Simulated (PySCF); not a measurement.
## What settings do to a single point of [WO3(CN)]−

The sound run of [WO3(CN)]− (singlet) uses PySCF 2.14.0, RKS r2SCAN, W def2-SVP with ECP60, O def2-SVP, C def2-SVP, N def2-SVP; non-relativistic Hamiltonian with scalar-relativistic core potentials where named; density fitting; no spin-orbit coupling, grid (50, 194), threshold 1e-8 Eh and 55 cycles, at the relaxed geometry:

```xyz
6

W     0.0000   -0.0360   -0.2452
O     1.4409    0.1698   -1.2183
O     0.0000    1.0713    1.1119
O    -1.4409    0.1698   -1.2183
C     0.0000   -2.0469    0.5332
N     0.0000   -3.1378    0.9546
```

There W1 has a Mulliken charge of 0.98 e and the dipole about the centre of mass is 0.99 D. Each run below changes one thing and starts from free metal ions and neutral atoms unless it says otherwise; with 55 cycles, smearing, a level shift and second-order steps follow where DIIS fails, and their cycles count. Energy shifts count from the sound run.

```csv
change,outcome,cycles,energy shift (eV),largest force component (eV/Å),charge on W1 (e),dipole about the centre of mass (D)
cycle limit 8,not converged,8,–,–,–,–
"grid (40, 110)",converged,13,-0.0041,0.21,0.98,1.00
threshold 1e-06,converged,11,0.0000,0.02,0.98,0.99
```

(1) How does the run with this change end: start from the bare core Hamiltonian, limit 94 cycles?

Forces carry noise of the integration grid, about 0.01 to 0.03 eV/Å.

No frequency check is given that shows the relaxed geometry to be a minimum.

Results:

(1) outcome converged, cycles 17, energy shift (eV) 0.0000, largest force component (eV/Å) 0.01, charge on W1 (e) 0.98, dipole about the centre of mass (D) 0.99.

Cost: 6 timed runs behind this (inputs of 6 atoms; 1 unconverged or failed) lasted 1.8 to 98 s of wall time each (median 4.4 s), on 2 threads of AMD EPYC 9R45 (Zen 5). The hosts were shared, so the times are rough.
